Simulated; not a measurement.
Born–Oppenheimer molecular dynamics of C₂H₅PSi (9 atoms, charge 0, multiplicity 1). It goes on from the last frame of an earlier run, with new velocities.

All numbers below come from UKS B3LYP/STO-3G.

```yaml
ensemble: NVE (Milne-controlled integrator)
time_step: 0.5 fs
steps_asked: 166
starting_velocities_drawn_for: 2000 K
seed: 574688
```

Frames 0.5 fs apart, positions in Å.

Velocities at 15.0 fs (Å/ps):

```
C 8.34 -4.19 2.90
C -13.23 -1.53 0.61
Si -1.65 -1.79 -2.22
P 3.19 -0.28 0.93
H 3.97 25.49 -7.27
H 29.36 52.85 15.81
H 22.97 48.24 6.70
H -25.30 47.45 -14.57
H -24.91 -47.45 -9.24
```

```xyz
9
Properties=species:S:1:pos:R:3 time_fs=15.0 energy_less_start_eV=0.897 T=1009
C 1.402 0.887 -1.766
C 0.641 0.567 -0.913
Si -0.035 0.357 0.772
P -1.702 -0.871 0.306
H 2.367 1.198 -2.288
H -0.613 1.672 1.141
H 1.097 -0.001 1.649
H -1.085 -1.231 -0.897
H -1.382 -1.911 1.298
9
Properties=species:S:1:pos:R:3 time_fs=15.5 energy_less_start_eV=0.942 T=959
C 1.406 0.885 -1.765
C 0.634 0.567 -0.913
Si -0.036 0.357 0.771
P -1.701 -0.871 0.306
H 2.366 1.210 -2.292
H -0.597 1.697 1.149
H 1.108 0.023 1.653
H -1.097 -1.209 -0.904
H -1.394 -1.934 1.292
9
Properties=species:S:1:pos:R:3 time_fs=16.0 energy_less_start_eV=0.974 T=924
C 1.412 0.883 -1.764
C 0.628 0.566 -0.912
Si -0.036 0.356 0.770
P -1.700 -0.871 0.307
H 2.360 1.221 -2.294
H -0.580 1.720 1.157
H 1.117 0.047 1.655
H -1.109 -1.190 -0.911
H -1.406 -1.956 1.280
9
Properties=species:S:1:pos:R:3 time_fs=16.5 energy_less_start_eV=0.992 T=904
C 1.418 0.882 -1.764
C 0.621 0.565 -0.911
Si -0.037 0.356 0.769
P -1.698 -0.872 0.308
H 2.349 1.229 -2.296
H -0.561 1.740 1.165
H 1.124 0.071 1.656
H -1.119 -1.175 -0.917
H -1.418 -1.976 1.264
9
Properties=species:S:1:pos:R:3 time_fs=17.0 energy_less_start_eV=0.998 T=897
C 1.424 0.880 -1.764
C 0.615 0.565 -0.910
Si -0.038 0.356 0.768
P -1.698 -0.872 0.309
H 2.333 1.236 -2.297
H -0.540 1.756 1.172
H 1.129 0.094 1.656
H -1.129 -1.163 -0.924
H -1.430 -1.995 1.243
9
Properties=species:S:1:pos:R:3 time_fs=17.5 energy_less_start_eV=1.000 T=895
C 1.430 0.879 -1.763
C 0.609 0.565 -0.909
Si -0.038 0.356 0.767
P -1.697 -0.873 0.310
H 2.315 1.242 -2.298
H -0.517 1.768 1.178
H 1.132 0.117 1.655
H -1.138 -1.155 -0.931
H -1.441 -2.012 1.218
9
Properties=species:S:1:pos:R:3 time_fs=18.0 energy_less_start_eV=0.999 T=896
C 1.437 0.878 -1.762
C 0.603 0.565 -0.908
Si -0.038 0.356 0.766
P -1.696 -0.874 0.311
H 2.294 1.247 -2.300
H -0.494 1.775 1.183
H 1.133 0.138 1.652
H -1.146 -1.151 -0.938
H -1.451 -2.027 1.188
9
Properties=species:S:1:pos:R:3 time_fs=18.5 energy_less_start_eV=0.998 T=898
C 1.443 0.876 -1.761
C 0.598 0.565 -0.908
Si -0.039 0.357 0.765
P -1.696 -0.875 0.313
H 2.274 1.251 -2.304
H -0.469 1.778 1.187
H 1.132 0.158 1.649
H -1.153 -1.149 -0.945
H -1.461 -2.040 1.155
9
Properties=species:S:1:pos:R:3 time_fs=19.0 energy_less_start_eV=0.990 T=906
C 1.448 0.874 -1.759
C 0.594 0.565 -0.908
Si -0.039 0.358 0.765
P -1.696 -0.875 0.314
H 2.255 1.256 -2.310
H -0.444 1.776 1.190
H 1.129 0.177 1.645
H -1.160 -1.151 -0.951
H -1.469 -2.052 1.118
9
Properties=species:S:1:pos:R:3 time_fs=19.5 energy_less_start_eV=0.970 T=928
C 1.453 0.872 -1.756
C 0.591 0.566 -0.909
Si -0.039 0.360 0.764
P -1.696 -0.876 0.316
H 2.238 1.262 -2.320
H -0.418 1.770 1.192
H 1.126 0.195 1.640
H -1.166 -1.155 -0.957
H -1.477 -2.062 1.079
9
Properties=species:S:1:pos:R:3 time_fs=20.0 energy_less_start_eV=0.935 T=967
C 1.457 0.870 -1.753
C 0.588 0.568 -0.910
Si -0.039 0.362 0.764
P -1.697 -0.877 0.317
H 2.224 1.268 -2.333
H -0.393 1.761 1.192
H 1.121 0.210 1.635
H -1.172 -1.162 -0.962
H -1.482 -2.073 1.038
9
Properties=species:S:1:pos:R:3 time_fs=20.5 energy_less_start_eV=0.890 T=1016
C 1.460 0.868 -1.749
C 0.587 0.569 -0.913
Si -0.039 0.364 0.764
P -1.698 -0.878 0.319
H 2.213 1.276 -2.351
H -0.369 1.748 1.192
H 1.116 0.223 1.629
H -1.178 -1.171 -0.966
H -1.486 -2.083 0.995
```

Of the whole run (83 fs, mean temperature of the second half 1222 K): The conserved energy stayed within 0.083 meV per atom of its start (net change 0.0086 meV per atom), so the integration is sound. A run of 0.083 ps of so small a system gives no equilibrium averages. Limits of this set-up: minimal basis.

Run time: 15 min on 1 CPU thread of a shared host.
